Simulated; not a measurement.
Species: Lv. Configuration: [Rn] 5f14 6d10 7s2 7p4 (a chosen configuration; the ground configuration is not known).

Calculated with a radial shooting solver on a logarithmic mesh with Libxc functionals: scalar-relativistic Kohn-Sham, PBE, spin-polarised, spherical densities, finite nucleus; open shells are filled with parallel spins first (spin-orbit coupling, left out, can overturn this in heavy ions); Fermi nuclear charge, rms radius 6.12 fm (estimated from 0.836 A^(1/3) + 0.57 fm).

Energy parts (eV):
part                       energy
total                 -1405337.32
kinetic                1924255.27
electron-nucleus      -3802438.54
Hartree                 492736.15
exchange-correlation    -19890.19

Orbitals (lengths in bohr, moments of r in powers of bohr; r(max) is where P^2 peaks):
orbital  occ.  eigenvalue (eV)   <1/r>    r(max)      <r^2>
1s up       1        -211997.0   206.4  0.004747  0.0001233
1s down     1        -211996.9   206.4  0.004747  0.0001233
2s up       1        -43963.45   48.67   0.03187   0.001784
2s down     1        -43963.44   48.67   0.03187   0.001784
2p up       3        -32115.59   32.97   0.03033   0.001944
2p down     3        -32115.58   32.97   0.03033   0.001944
3s up       1        -11894.84   17.13   0.09304    0.01171
3s down     1        -11894.83   17.13   0.09304    0.01171
3p up       3        -8750.846   12.93    0.1030    0.01456
3p down     3        -8750.835   12.93    0.1030    0.01456
3d up       5        -6985.574   11.54   0.08572    0.01255
3d down     5        -6985.565   11.54   0.08572    0.01255
4s up       1        -3467.784   7.454    0.2066    0.05225
4s down     1        -3467.771   7.454    0.2066    0.05225
4p up       3        -2452.390   5.903    0.2347    0.06798
4p down     3        -2452.376   5.903    0.2347    0.06798
4d up       5        -1782.015   5.256    0.2379    0.07352
4d down     5        -1782.001   5.256    0.2379    0.07352
4f up       7        -1178.858   4.881    0.1998    0.06583
4f down     7        -1178.844   4.881    0.1998    0.06582
5s up       1        -938.7224   3.544    0.4100     0.1988
5s down     1        -938.6961   3.544    0.4100     0.1988
5p up       3        -597.6608   2.843    0.4750     0.2723
5p down     3        -597.6372   2.843    0.4750     0.2723
5d up       5        -349.9403   2.435    0.5212     0.3458
5d down     5        -349.9105   2.435    0.5212     0.3458
6s up       1        -190.9283   1.650    0.7997     0.7872
6s down     1        -190.8597   1.650    0.7997     0.7873
5f up       7        -125.8007   2.020    0.5658     0.4729
5f down     7        -125.7596   2.020    0.5658     0.4729
6p up       3         -94.3384   1.263    0.9735      1.231
6p down     3         -94.2796   1.263    0.9737      1.230
6d up       5         -26.4338  0.9198     1.215      2.264
6d down     5         -26.2054  0.9250     1.214      2.230
7s up       1         -21.7532  0.6565     1.742      4.330
7s down     1         -21.0188  0.6643     1.731      4.249
7p up       3          -5.6509  0.4156     2.505      10.44
7p down     1          -4.5548  0.4114     2.491      10.93

The highest occupied level is 7p down at -4.555 eV. The density falls to 0.001 e/bohr^3 at r = 4.90 bohr. Spin moment in Bohr magnetons: 2.

Timing: the run behind this took 0.41 s on one thread (processor not recorded).
